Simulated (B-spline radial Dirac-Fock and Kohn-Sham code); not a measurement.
Level of theory: independent-particle rates on relativistic LDA orbitals of the hole state (multipoles up to L = 3, Coulomb Auger matrix elements, transition energies from Dirac-Fock); an atomic code on a B-spline grid. Free neutral atoms.

Question: Order these holes by natural width, smallest first.
A. Bh M5 (3d5/2)
B. As L3 (2p3/2)
C. Rb L2 (2p1/2)
D. Rn M5 (3d5/2)
E. Ga L2 (2p1/2)

Answer: E (0.778 eV), B (0.946 eV), C (1.35 eV), D (3.07 eV), A (5.61 eV).

Values without a named source are computed, but for edge energies of neutral atoms, which are taken from tables.
